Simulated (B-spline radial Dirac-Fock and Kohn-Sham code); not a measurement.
Hs⁶⁺: photoemission with 800 eV photons

System: hassium as Hs⁶⁺, configuration [Rn] 5f14 6d2 (predicted ground configuration).

The run's input, task.json:

```json
{"items": [{
  "Z": 108,
  "q": 6,
  "cfg": [[1, 0, 2], [2, 0, 2], [2, 1, 6], [3, 0, 2], [3, 1, 6], [3, 2, 10], [4, 0, 2], [4, 1, 6], [4, 2, 10], [4, 3, 14], [5, 0, 2], [5, 1, 6], [5, 2, 10], [5, 3, 14], [6, 0, 2], [6, 1, 6], [6, 2, 2]],
  "A": 269,
  "rrms": 5.9666,
  "do": ["binding", "quiet", "photo", "scan"],
  "hv": [21.22, 40.81, 47.7, 100, 117.0, 148.0, 300, 400, 493.0, 660.0, 800, 2000, 2220.0, 3120.0, 15000, 58900.0]
}]}
```

Command: `python xray_run.py task.json out`

Calculated with a radial finite-basis atomic code, using a relativistic central-field model (Hartree-Slater potential of the initial state, Latter tail, multipole expansion of the photon field, Dirac-Fock thresholds). The asymmetry parameter β is from the dipole term alone. Kinetic energies are from the vacuum level. Open shells are spread statistically over j, without multiplet splitting.

```
subshell  electrons  binding (eV)  kinetic (eV)  σ (kb)      β
      5s          2         744.8         55.22    28.2  -0.28
   5p1/2          2         641.8         158.2    24.5   0.56
   5p3/2          4         479.6         320.4     109  -0.02
   5d3/2          4         328.3         471.7    89.1  -0.31
   5d5/2          6         304.5         495.5     158   0.39
   5f5/2          6         126.8         673.2     215   0.55
   5f7/2          8         122.4         677.6       ?      ?
      6s          2         190.1         609.9    8.17   0.34
   6p1/2          2         152.3         647.7    5.07   0.00
   6p3/2          4         118.5         681.5    24.1   0.44
   6d3/2        0.8         76.72         723.3    3.13   0.09
   6d5/2        1.2         74.07         725.9    5.33   0.74
```

Question: What are σ and β for 5f7/2?

Answer: σ = 285 kb, the largest of all subshells and 30 % of the total, and β = 0.64.
